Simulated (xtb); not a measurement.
The xtb input:
```
$ xtb mol.xyz --gfn 2 --uhf 1 --opt vtight --json

# file mol.xyz
2

Se    -0.60736653    -0.57888519    -0.58532602
Cl     0.55848537     0.61316756     0.61174627
```

Problem. What does this run give for the total energy at the end of the optimisation, dipole moment?

Solution. 
- total energy at the end of the optimisation: -7.7251 Eh
- dipole moment: 0.54 D
